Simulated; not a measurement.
`C/C=C/[SiH2]N` + `CCF` → `N[SiH2]CCF` + `C=CC`  (formal exchange of groups at the Si–C bond)

Calculated with an electronic-structure code (gas phase, PBE0-D4/def2-TZVP geometries, no zero-point term in ΔE). CCSD(T)/CBS adds triple-zeta CCSD(T) − MP2 to the extrapolated MP2 energy (def2 sets, frozen cores). One conformer a species, not always the lowest.

`C/C=C/[SiH2]N`:

Z-matrix (Å, degrees):
```
C
C 1 1.489
H 1 1.091 2 111.6
H 1 1.095 2 110.8 3 -121.2
H 1 1.095 2 110.7 3 121.0
C 2 1.334 1 125.9 3 -0.2
H 2 1.091 1 115.5 3 -180.0
Si 6 1.850 2 122.5 1 -179.5
H 6 1.091 2 118.0 1 0.4
N 8 1.721 6 110.1 2 -123.9
H 8 1.489 6 112.6 2 119.3
H 8 1.497 6 105.8 2 1.8
H 10 1.007 8 119.8 6 -157.5
H 10 1.007 8 120.3 6 57.8
```

`CCF`:

Z-matrix (Å, degrees):
```
C
C 1 1.504
H 1 1.092 2 110.8
H 1 1.093 2 109.9 3 119.7
H 1 1.091 2 110.8 3 -120.6
F 2 1.386 1 110.1 3 60.3
H 2 1.094 1 111.6 3 179.4
H 2 1.094 1 111.6 3 -58.8
```

`N[SiH2]CCF`:

Cartesian coordinates in Å:
```
N 0.050 -0.692 2.251
Si 0.498 -0.730 0.592
C -0.397 0.655 -0.305
C -0.127 0.705 -1.783
F -0.850 1.730 -2.380
H -0.915 -0.798 2.520
H 0.657 -1.115 2.934
H 0.186 -2.007 -0.124
H 1.974 -0.546 0.545
H -0.113 1.603 0.162
H -1.473 0.524 -0.139
H -0.421 -0.225 -2.279
H 0.930 0.894 -1.994
```

`C=CC`:

Z-matrix (Å, degrees):
```
C
C 1 1.490
H 1 1.095 2 111.0
H 1 1.095 2 111.0 3 118.3
H 1 1.092 2 111.5 3 -120.8
C 2 1.325 1 125.1 3 120.8
H 2 1.088 1 116.2 3 -59.2
H 6 1.084 2 121.6 1 -180.0
H 6 1.086 2 121.4 1 0.0
```

| species | MP2/def2-QZVPP energy (Eh) |
| --- | --- |
| `C/C=C/[SiH2]N` | -463.23805 |
| `CCF` | -178.81764 |
| `N[SiH2]CCF` | -524.38449 |
| `C=CC` | -117.66511 |

(1) Work out ΔE.

Largest T1 diagnostic among the species: 0.010.

Results:

(1) ΔE = (-524.38449) + (-117.66511) − (-463.23805) − (-178.81764) = 0.00609 Eh = +16.0 kJ/mol. CCSD(T)/CBS gives +14.3 kJ/mol.

Wall-clock times of runs on species here (8 to 14 atoms): MP2/def2-QZVPP single point (4 runs), 7.5 to 35 s each; PBE0-D4/def2-TZVP relaxation (4 runs), 9.5 to 37 s each; PBE0-D4/def2-TZVP vibrational analysis (3 runs), 30 s to 3.6 min each. They ran on 2 to 4 threads of Arm Neoverse V1 (where recorded). Some hosts were shared, so the times are rough. The program was a development build.
